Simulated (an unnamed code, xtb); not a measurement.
CH6O2Sn: which of two structures lies lower

We compare a, a singlet given by its coordinates, with b, a singlet given by its coordinates. Both are isolated molecules in the gas phase, relaxed with PBE0-D3(BJ)/def2-SVP.

a (Å):

```yaml
atoms:
  - { symbol: C, position_ang: [0.9106, 1.2469, -0.7778] }
  - { symbol: O, position_ang: [1.9241, -0.9324, 1.2150] }
  - { symbol: O, position_ang: [-0.1732, -1.6772, 0.0225] }
  - { symbol: Sn, position_ang: [1.8552, -0.7634, -0.8706] }
  - { symbol: H, position_ang: [1.6865, 2.0311, -0.7952] }
  - { symbol: H, position_ang: [0.3242, 1.3722, 0.1482] }
  - { symbol: H, position_ang: [0.2494, 1.4236, -1.6421] }
  - { symbol: H, position_ang: [1.9009, -0.0794, 1.6653] }
  - { symbol: H, position_ang: [0.3776, -1.5115, 0.8461] }
  - { symbol: H, position_ang: [-0.8926, -1.0336, 0.0531] }
```

Close contacts (Å): C1–Sn4 2.22, O2–Sn4 2.09, O3–Sn4 2.40, C1–H5 1.10, C1–H6 1.10, C1–H7 1.10, O2–H8 0.96, O3–H9 1.00, O3–H10 0.97, Sn4–H9 2.39.

b (Å):

```xyz
10

C    -1.2211   -1.1128   -0.8330
O     1.7499    0.7512   -0.7490
O     0.1549   -1.1534   -1.1404
Sn    1.9017   -0.9595    0.4459
H    -1.5226   -2.1025   -0.4634
H    -1.4479   -0.3658   -0.0527
H    -1.8122   -0.8886   -1.7361
H     1.3670    1.5008   -0.2783
H     0.6751   -0.3453    1.6252
H     0.5095   -0.2406   -1.3531
```

Close contacts (Å): C1–O3 1.41, O2–Sn4 2.09, O3–Sn4 2.37, C1–H5 1.10, C1–H6 1.10, C1–H7 1.10, O2–H8 0.96, O3–H10 1.00, Sn4–H9 1.81, Sn4–H10 2.39.

**Question.** Which of the two would you expect CCSD(T)/def2-SVP + ΔMP2/def2-TZVPP electronic energies to favour?

**Answer.** Structure a; the calculation gives E(b) − E(a) = +19.1 kcal/mol.

How the difference moves with the method:

```tsv
level	geometry	E(b) − E(a) (kcal/mol)	departure from the last row (kcal/mol)	job, with rough time for the two
PBE0-D3(BJ)/def2-SVP	PBE0-D3(BJ)/def2-SVP	+14.8	−4.3	optimisation, 48 s
HF/def2-SVP	PBE0-D3(BJ)/def2-SVP	+11.1	−8.0	part of the CCSD(T) run
MP2/def2-SVP	PBE0-D3(BJ)/def2-SVP	+16.7	−2.4	part of the CCSD(T) run
CCSD(T)/def2-SVP	PBE0-D3(BJ)/def2-SVP	+14.3	−4.8	single point
CCSD(T)/def2-SVP + ΔMP2/def2-TZVPP	PBE0-D3(BJ)/def2-SVP	+19.1		single point, 25 s
```

None of the levels shown reverses the order. The largest departure from CCSD(T)/def2-SVP + ΔMP2/def2-TZVPP is that of HF/def2-SVP, 8.0 kcal/mol. Levels run at GFN2-xTB geometries aren't shown. The last row adds to CCSD(T) the change of the MP2 difference between the two basis sets, here +4.8 kcal/mol, a large step that makes the value less sure.

With harmonic frequencies from PBE0-D3(BJ)/def2-SVP (ideal gas, rigid rotor, one conformer each, 298.15 K, 1 atm): on the last row, ΔE + ΔZPE = +18.9, ΔH = +18.5, ΔG = +19.2 kcal/mol.

The correlated steps freeze 7 core orbitals; the filled d shell of Sn is correlated, in a basis made for valence electrons. Atoms past krypton carry core potentials in the def2 sets and no spin–orbit term is included. Run with the unnamed code; the last row on 2 threads of Arm Neoverse V2 on a shared host.
